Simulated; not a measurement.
Mt I, configuration [Rn] 5f14 6d7 7s2 (a chosen configuration; the ground configuration is not known). Method: scalar-relativistic Kohn-Sham, r2SCAN, spin-polarised, spherical densities, finite nucleus; open shells are filled with parallel spins first (spin-orbit coupling, left out, can overturn this in heavy ions); meta-GGA in the generalised Kohn-Sham scheme; Fermi nuclear charge, rms radius 6.02 fm (estimated from 0.836 A^(1/3) + 0.57 fm); hard spherical wall at 7 bohr; computed with a radial shooting solver on a logarithmic mesh with Libxc functionals.

Normalised radial functions P(r) = r R(r), r in bohr:

r	5f down	7s up	6d up
0.0008434	0.0000	0.0432	0.0000
0.001152	0.0000	0.0499	0.0000
0.001562	0.0000	0.0563	0.0001
0.002116	0.0000	0.0617	0.0002
0.002868	0.0000	0.0649	0.0003
0.003918	0.0000	0.0639	0.0007
0.00531	0.0000	0.0564	0.0016
0.007197	0.0001	0.0397	0.0034
0.009754	0.0004	0.0120	0.0072
0.01322	0.0013	-0.0255	0.0147
0.01806	0.0037	-0.0663	0.0297
0.02448	0.0103	-0.0913	0.0553
0.03317	0.0269	-0.0786	0.0952
0.04496	0.0659	-0.0136	0.1453
0.06142	0.1506	0.0834	0.1853
0.08323	0.2988	0.1281	0.1681
0.1128	0.5052	0.0429	0.0510
0.1529	0.6855	-0.1237	-0.1407
0.2072	0.6592	-0.1582	-0.2557
0.2831	0.2387	0.0621	-0.1102
0.3836	-0.4803	0.2429	0.2226
0.5199	-1.1071	0.0490	0.3793
0.7046	-1.2495	-0.3051	0.1038
0.9626	-0.9283	-0.2877	-0.4156
1.305	-0.4943	0.1581	-0.7558
1.768	-0.1887	0.6022	-0.7713
2.396	-0.0502	0.7151	-0.5687
3.248	-0.0089	0.5258	-0.3215
4.437	-0.0009	0.2476	-0.1321
6.013	0.0000	0.0614	-0.0316

5f down: eigenvalue -50.331 eV, 1 radial node at r = 0.316 bohr, <r> = 0.773 bohr, 90 % of the charge inside 1.18 bohr. 7s up: eigenvalue -8.852 eV, 6 radial nodes at r = 0.0108, 0.0470, 0.122, 0.264, 0.541, 1.19 bohr, <r> = 2.60 bohr, 90 % of the charge inside 3.80 bohr. 6d up: eigenvalue -6.771 eV, 3 radial nodes at r = 0.123, 0.315, 0.752 bohr, <r> = 1.94 bohr, 90 % of the charge inside 2.99 bohr.

Timing: the run behind this took 0.24 s on one thread (processor not recorded).
